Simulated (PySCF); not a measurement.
## A survey of 15N NMR shifts

Isolated molecule, non-relativistic Hamiltonian, rapidly exchanging positions averaged, one conformer. Shielding tensors at PBE0/pcSseg-1 (GIAO); coordinates at the GFN2-xTB level; PySCF.

Shieldings were converted by a linear fit to measured shifts: 15N: δ = -148.07 − 0.921σ (rms 6.3 ppm, 71 shifts vs CH3NO2, solution or neat liquid). A few per cent of atoms miss by over 2 rms, more outside the fitted compound classes.

Question: Give the 15N shifts of `N#CCC(F)(F)[SiH2][SiH2]N`, `C[SiH2]N([SiH3])[SiH2][SiH3]`.

Answer: 
```csv
compound,environment,δ (ppm)
[N:1]#[C:2][CH2:3][C:4]([F:5])([F:6])[SiH2:7][SiH2:8][NH2:9],N1: nitrile nitrogen,-111.7
[N:1]#[C:2][CH2:3][C:4]([F:5])([F:6])[SiH2:7][SiH2:8][NH2:9],"N9: nitrogen bonded to Si, 2 H",-394.3
C[SiH2]N([SiH3])[SiH2][SiH3],nitrogen bonded to 3 Si,-408.9
```

Question: Order these by 15N shift, lowest first.
A. C=N[Si]([SiH3])([SiH3])C(C)=O
B. C/N=C/[SiH]1O[SiH2]O[SiH2]O1
C. C[SiH2][SiH2]N([SiH3])[SiH3]

Answer: C (-420.6 ppm, nitrogen bonded to 3 Si), A (-4.5 ppm, imine nitrogen), B (18.7 ppm, imine nitrogen).

Run times: 5 timed runs behind this (PBE0/pcSseg-1 NMR shielding; inputs of 17 to 19 atoms) took 43 to 80 s of wall time each (median 62 s), on one thread of Arm Neoverse N1 or Arm Neoverse V2. The hosts were shared, so the times are rough.
